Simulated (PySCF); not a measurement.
A species of formula C2H11GeNSi has this rotational fingerprint, computed with PBE0-D3(BJ)/def2-SVP geometry optimisation, gas phase (PySCF 2.14.0):

| Quantity | Value |
| --- | --- |
| Rotational constants | A = 4165, B = 1054, C = 929.2 MHz |
| Dipole components | \|μa\| = 1.57 D, \|μb\| = 0.00 D, \|μc\| = 0.31 D |
| Inertial defect | -56.88 u·Å² |
| κ | -0.92 |

Question: Which structure is it? (One computed conformer of each.)
A. `[CH3:1][CH2:2][Ge@@H:3]([NH2:4])[SiH3:5]` with C1–C2–Ge3–N4 -61°, C2–Ge3–N4–H -59° and 68°
B. `[CH3:1][N:2]([CH3:3])[GeH2:4][SiH3:5]` with C1–N2–Ge4–Si5 71°
C. `[CH3:1][NH:2][GeH2:3][CH2:4][SiH3:5]` with C1–N2–Ge3–C4 -72°, N2–Ge3–C4–Si5 -37°
D. `[CH3:1][CH2:2][NH:3][SiH2:4][GeH3:5]` with C1–C2–N3–Si4 83°, C2–N3–Si4–Ge5 49°
E. `[CH3:1][GeH2:2][CH2:3][SiH2:4][NH2:5]` with C1–Ge2–C3–Si4 62°, Ge2–C3–Si4–N5 53°, C3–Si4–N5–H 72° and -68°
F. `[CH3:1][CH2:2][N:3]([SiH3:4])[GeH3:5]` with C1–C2–N3–Si4 92°

Answer: D. It is CCN[SiH2][GeH3], a near-prolate asymmetric top, point group C1. The candidates at the same level (rigid rotor, commonest isotopes):

```json
{"SMILES": "CC[N]([SiH3])[GeH3]", "A (MHz)": "2699", "B (MHz)": "1727", "C (MHz)": "1157", "μa (D)": "0.21", "μb (D)": "0.83", "μc (D)": "0.15", "Δ (u·Å²)": "-43.12", "point group": "C1", "rotor": "asymmetric top"}
{"SMILES": "CCN[SiH2][GeH3]", "A (MHz)": "4165", "B (MHz)": "1054", "C (MHz)": "929.2", "μa (D)": "1.57", "μb (D)": "0.00", "μc (D)": "0.31", "Δ (u·Å²)": "-56.88", "point group": "C1", "rotor": "near-prolate asymmetric top"}
{"SMILES": "C[CH2][Ge@@H]([NH2])[SiH3]", "A (MHz)": "2699", "B (MHz)": "1898", "C (MHz)": "1438", "μa (D)": "1.80", "μb (D)": "0.26", "μc (D)": "0.40", "Δ (u·Å²)": "-102.15", "point group": "C1", "rotor": "asymmetric top"}
{"SMILES": "[CH3][GeH2][CH2][SiH2]N", "A (MHz)": "4159", "B (MHz)": "1200", "C (MHz)": "1168", "μa (D)": "0.55", "μb (D)": "0.30", "μc (D)": "0.64", "Δ (u·Å²)": "-109.82", "point group": "C1", "rotor": "near-prolate asymmetric top"}
{"SMILES": "C[NH][GeH2][CH2][SiH3]", "A (MHz)": "2957", "B (MHz)": "1719", "C (MHz)": "1234", "μa (D)": "1.14", "μb (D)": "0.06", "μc (D)": "0.41", "Δ (u·Å²)": "-55.43", "point group": "C1", "rotor": "asymmetric top"}
{"SMILES": "C[N](C)[GeH2][SiH3]", "A (MHz)": "3390", "B (MHz)": "1526", "C (MHz)": "1376", "μa (D)": "0.35", "μb (D)": "0.32", "μc (D)": "0.01", "Δ (u·Å²)": "-112.91", "point group": "near Cs", "rotor": "asymmetric top"}
```

`C[CH2][Ge@@H]([NH2])[SiH3]` has B 80 % too high; `[CH3][GeH2][CH2][SiH2]N` has C 26 % too high; `C[NH][GeH2][CH2][SiH3]` has B 63 % too high; `CC[N]([SiH3])[GeH3]` has B 64 % too high; `C[N](C)[GeH2][SiH3]` has C 48 % too high. No structure here is proved a minimum.

Time and hardware: 6 timed runs behind this (PBE0-D3(BJ)/def2-SVP geometry optimisation; inputs of 16 atoms) needed 98 s to 3 min of wall time each (median 1.9 min), on one thread (processor not recorded).
